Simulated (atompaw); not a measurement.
## Cutoff test, tungsten, PAW (atompaw)

```json
{"Element": "tungsten (W)", "Generator": "atompaw 4.2.0.5", "Type": "PAW", "Functional": "PBE", "Relativity": "scalar-relativistic", "Frozen core": "[Xe] 4f14", "Valence charge": "6", "Reference configuration": "5d4 6s1 6p1", "Partial waves": "6s (bound): rc 3.00 bohr; 6s channel at 1.3 Ry: rc 2.15 bohr; 6p (bound): rc 3.00 bohr; 6p channel at 0.7 Ry: rc 3.00 bohr; 5d (bound): rc 3.00 bohr; 5d channel at 2 Ry: rc 1.50 bohr", "Local potential": "troulliermartins scheme with l = 3 at -0.5 Ry, radius 2.50 bohr", "Core correction": "smooth core density matched at 2.10 bohr", "Augmentation charge": "sinc compensation charge, radius 2.65 bohr; PAW radius 3.00 bohr; waves and projectors: custom polynom vanderbiltortho"}
```

The pseudo-atom Hamiltonian at the reference potential is diagonalised in spherical Bessel functions j_l(qr) that vanish at 20 bohr, with q² up to the cutoff. All-electron valence levels (Ry): 6s -0.4967, 6p -0.1555, 5d -0.4335.

Question: How do the lowest levels (Ry) of each channel move with the cutoff, and are there ghosts?

Answer:

```tsv
cutoff (Ry)	s #1	s #2	s #3	p #1	p #2	d #1	f #1	f #2	Σ f·Δε (mRy)
8	-0.5108	-0.4938	-0.0295	-1.2475	-0.1554	-0.4275	0.0881	0.2041	27.0
10	-0.9136	-0.4966	-0.0299	-2.4933	-0.1555	-0.4325	0.0881	0.2041	4.1
12	-1.0412	-0.4966	-0.0299	-3.0851	-0.1555	-0.4329	0.0881	0.2041	2.6
15	-1.0533	-0.4967	-0.0299	-3.4178	-0.1555	-0.4330	0.0881	0.2040	2.0
18	-1.0632	-0.4967	-0.0299	-3.4920	-0.1555	-0.4334	0.0881	0.2040	0.4
21	-1.0778	-0.4967	-0.0299	-3.5209	-0.1555	-0.4335	0.0881	0.2040	0.2
25	-1.0884	-0.4967	-0.0299	-3.5319	-0.1555	-0.4335	0.0881	0.2040	0.2
400	-1.0943	-0.4967	-0.0299	-3.5332	-0.1555	-0.4335	0.0881	0.2040	0.0
```

Result: ghost states, extra bound levels that the all-electron valence spectrum of the same l lacks: p at -48.1 eV, s at -14.9 eV (a true bound ghost makes a file unfit for plane-wave use); 10 mRy is reached at 10 Ry and 1 mRy at 18 Ry.

Timing: the atompaw run behind this took 22 s on one thread (processor not recorded).
